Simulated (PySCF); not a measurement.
Several starts with the same atoms were relaxed. TeH2. Multiplicity 1 throughout.

Method: PBE0-D3(BJ)/def2-SVP with def2 ECPs, restricted, density fitting as run in PySCF 2.14.0.

```csv
,start,first stationary point,final structure,point group,ΔE (kcal/mol)
A,bent 150,minimum,"same bonds, bent, 90°",C2v,0.0
B,bent 90,minimum,"same bonds, bent, 90°",C2v,0.0
C,bent 120,minimum,"same bonds, bent, 90°",C2v,0.0
D,linear,saddle of order 2 (D∞h; linear; against the end: H–Te 1.60 against 1.66 Å; sorted bond angles differing by up to 90°),"same bonds, bent, 90°",C2v,0.0
```

A symmetric start tends to keep its symmetry and may stop on a saddle point; such points were followed down their imaginary modes. ΔE is the electronic energy of the final structure above the lowest one found. Bonds are judged by distance (1.2 times the sum of covalent radii, 1.32 for bridging hydrogen, 1.5 where pieces are held stiffly; atoms across a flat four-ring of two O, N, S or halogen bridges, and doubly bridged s-block atoms, are not joined). A few starts can't show that the lowest structure is among them.
